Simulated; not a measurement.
Reading a saddle point

A first-order saddle point of C2H8BNO, closed shell, PBE0-D4/def2-TZVP, with one imaginary mode of 1587i cm⁻¹:

B1  (-0.904, 0.664, 1.127)
N2  (0.154, 0.110, 0.118)
C3  (0.425, -1.319, 0.169)
C4  (0.108, 0.636, -1.238)
O5  (-0.153, 1.364, 1.930)
H6  (0.646, 0.853, 1.039)
H7  (-2.078, 0.435, 1.073)
H8  (-0.358, -1.892, -0.340)
H9  (1.382, -1.540, -0.312)
H10  (0.477, -1.646, 1.209)
H11  (-0.692, 0.167, -1.821)
H12  (1.059, 0.455, -1.747)
H13  (-0.068, 1.713, -1.208)
(Å)

Program: an electronic-structure code. Basis: def2-TZVPP and def2-QZVPP. Cores are frozen in the correlated methods. Extrapolation: Hartree–Fock as exp(−7.88 √X), correlation as X^−2.97.

Problem. Which contacts change along the imaginary mode, and what lies on either side? (Judge from chemistry; the calculation decides.)

Solution. By the calculation: The step is C₂H₈BNO ([CH3][N]([CH3])[BH][OH]) → BHO ([BH][O]) + C₂H₇N (CNC) (still joined by a long B–N bond), with the molecules in contact on both sides. Shortening one way: N2–H6; lengthening the same way: B1–N2, O5–H6.
```tsv
pair	one side (Å)	saddle (Å)	other side (Å)
N2–H6	2.60	1.28	1.02
B1–N2	1.41	1.56	1.68
O5–H6	0.96	1.30	2.40
```

Problem. Which side is lower, and how far does the saddle lie above each? (Judge from chemistry; the value comes from the calculation.)

Solution. By the calculation: The side with B1–N2, O5–H6 short is lower by 107.5 kJ/mol; the saddle lies 194.0 kJ/mol above it and 86.5 kJ/mol above the other (CCSD(T) at an estimated basis limit (MP2 extrapolated from triple and quadruple zeta, plus CCSD(T) − MP2 in triple zeta); electronic energies).

T1 diagnostic: at most 0.015.

Labels in which every atom is bracketed show which atoms are joined, not bond orders.

For scale, one of the runs: CCSD(T)/def2-TZVPP, 267 basis functions, launched by `dft run in.yaml --threads 8 --pin off --events-out ev --progress --plain --max-ram 19148MiB`. The run took 91 s on 8 CPU threads of an Intel Xeon Platinum 8488C (shared host), with 7.3 GiB of host memory at its peak.
